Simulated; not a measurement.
Results of a calculation; reference values are marked as such.
All-electron atom: Li in [He] 3d1 (not the ground configuration). Level of theory: non-relativistic Kohn-Sham, SCAN, spin-polarised, spherical densities, point nucleus; open shells are filled with parallel spins first; meta-GGA in the generalised Kohn-Sham scheme (a radial shooting solver on a logarithmic mesh with Libxc functionals).

Unscreened Slater integrals over Kohn-Sham orbitals (hartree). They are taken over the spin-up orbitals.

integral,value
"F0(3d,3d)",0.083103
"F2(3d,3d)",0.044658
"F4(3d,3d)",0.029335
"F0(3d,1s)",0.10613
"G2(3d,1s)",1.3886e-05
"F0(1s,1s)",1.6470

Derived for the open shells (J is the average intra-shell exchange parameter used in DFT+U). 3d: Racah B = F2/49 - 5 F4/441 = 0.0005788 hartree, C = 35 F4/441 = 0.002328 hartree, C/B = 4.02, F4/F2 = 0.657, J = (F2 + F4)/14 = 0.005285 hartree.

The run behind this needed 0.7 s on one thread (processor not recorded).
